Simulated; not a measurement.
The numbers below are computed, except where a source is named.
Problem. Coulomb parameter of the 4d shell of neutral rhodium in the model configuration [Kr] 4d6.5 5s1 5p1.5, as a second difference U = [E(n + 0.5) + E(n - 0.5) - 2 E(n)] / (0.5)^2 with all orbitals relaxed. "Bare": the charge of the atom changes with n. "Screened": the 5p shell takes up the change at fixed total charge, which measures U(4d,4d) + U(5p,5p) - 2 U(4d,5p). Code: a radial shooting solver on a logarithmic mesh with Libxc functionals. Model: scalar-relativistic Kohn-Sham, PBE, spin-unpolarised, spherical densities, finite nucleus; Fermi nuclear charge, rms radius 4.4945 fm. Estimate both.

Solution. U(bare) = 9.904 eV, U(screened by 5p) = 3.205 eV, against the Slater integral F0(4d,4d) = 17.041 eV with frozen orbitals. The step up makes a negative ion, whose loosely bound charge lowers the bare value.

Cost: 5 timed runs behind this took 0.1 to 0.12 s of wall time each (median 0.11 s), on one thread (processor not recorded).
